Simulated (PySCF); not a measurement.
The same groups moved round the core (quinoline silyl+mercapto). Gas-phase values, no solvent. One relaxed conformer stands for each flexible species; it need not be the lowest. Strings in code marks are SMILES.

Method: PySCF with PBE-D3(BJ)/def2-TZVP // PBE-D3(BJ)/def2-SVP. All candidates: neutral, multiplicity 1. Excitations are Tamm–Dancoff values on a coarser integration grid. The basis has no diffuse functions, so Rydberg states are missing or too high.

```
Quantity                                        Value
-------------------------------------------  --------
LUMO                                         -2.73 eV
HOMO                                         -5.56 eV
brightest of the four lowest singlets (TDA)   3.33 eV
```

### Question
Say which member has these values.
A) `[SiH3]c1cc(S)c2ccccc2n1` (C–C–S–H torsion 152°)
B) `[SiH3]c1ccc(S)c2cccnc12` (C–C–S–H torsion 139°)
C) `[SiH3]c1cc(S)cc2ncccc12` (C–C–S–H torsion 180°)
D) `[SiH3]c1ccc(S)c2ncccc12` (C–C–S–H torsion 180°)

### Answer
C, `[SiH3]c1cc(S)cc2ncccc12` (C–C–S–H torsion 180°). The others give `[SiH3]c1ccc(S)c2ncccc12` (C–C–S–H torsion 180°): -2.83 eV, -5.29 eV, 2.91 eV; `[SiH3]c1ccc(S)c2cccnc12` (C–C–S–H torsion 139°): -2.89 eV, -5.67 eV, 3.23 eV; `[SiH3]c1cc(S)c2ccccc2n1` (C–C–S–H torsion 152°): -2.83 eV, -5.76 eV, 3.63 eV
